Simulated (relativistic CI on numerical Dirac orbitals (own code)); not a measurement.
**Mc¹¹³⁺: computed level list**

These numbers are calculated, not measured: Dirac-Coulomb-Breit CI, separate exchange-only KLI orbitals for each configuration, model QED (radiative potential, 1s self-energy scaled to tabulated hydrogen-like ionisation energies up to Z = 110 and extrapolated), unscaled Slater integrals (own radial code, finite nucleus).

CI space: 1s2, 1s 2s, 1s 2p, 1s 3s, 1s 3p, 1s 3d, 1s 4s, 1s 4p, 1s 4d, 1s 4f, 1s 5s, 1s 5p, 1s 5d, 1s 5f, 1s 5g, 1s 6s, 1s 6p, 1s 6d, 2s2. Levels of other configurations are missing.

```csv
No.,Configuration,Term,J,E (Ry),%,Next component (%),Landé g
1,1s2,1S,0,0.0,100,,
2,1s 2p,3P°,1,12195.6,67,33 1P°,0.957
3,1s 2s,3S,1,12202.0,100,,1.627
4,1s 2p,3P°,0,12220.1,100,,
5,1s 2s,1S,0,12241.3,100,,
6,1s 2p,3P°,2,13240.7,100,,1.280
7,1s 2p,1P°,1,13246.4,67,33 3P°,1.195
8,1s 3p,3P°,1,14796.9,67,33 1P°,1.004
9,1s 3s,3S,1,14799.7,100,,1.672
10,1s 3p,3P°,0,14802.8,100,,
11,1s 3s,1S,0,14809.9,100,,
12,1s 3p,3P°,2,15108.1,100,,1.320
13,1s 3d,3D,2,15108.1,60,40 1D,0.919
14,1s 3d,3D,1,15109.3,100,,0.593
15,1s 3p,1P°,1,15110.0,67,33 3P°,1.261
16,1s 3d,3D,3,15171.5,100,,1.201
17,1s 3d,1D,2,15172.2,60,40 3D,1.119
18,1s 4p,3P°,1,15655.7,67,33 1P°,1.019
19,1s 4s,3S,1,15656.9,100,,1.687
20,1s 4p,3P°,0,15657.9,100,,
21,1s 4s,1S,0,15660.9,100,,
22,1s 4p,3P°,2,15783.7,100,,1.334
23,1s 4d,3D,2,15783.7,60,40 1D,0.933
24,1s 4d,3D,1,15784.2,100,,0.617
25,1s 4p,1P°,1,15784.5,67,33 3P°,1.285
26,1s 4f,3F°,3,15810.8,57,43 1F°,0.929
27,1s 4d,3D,3,15810.9,100,,1.216
28,1s 4f,3F°,2,15811.0,100,,0.738
29,1s 4d,1D,2,15811.1,60,40 3D,1.140
30,1s 4f,3F°,4,15823.3,100,,1.157
```

Energies count from the lowest computed level; ° marks odd parity.

The mean weight of the leading LS term, summed over parents, in these 30 levels is 87 %, and that of the leading jj configuration (from the same eigenvectors) 100 %, so jj coupling describes them better and the LS labels are nominal.

At this charge energies of transitions that change n are usually good to better than 1 %, and those within a shell (Δn = 0) to a few per cent.

LS names give the leading component of a level, which can be under half, so a name can repeat, a term be missing and a line seem to break the LS rules.

Cost: a run of the calculation behind this took 1.7 s (wall time) on one thread (processor not recorded).
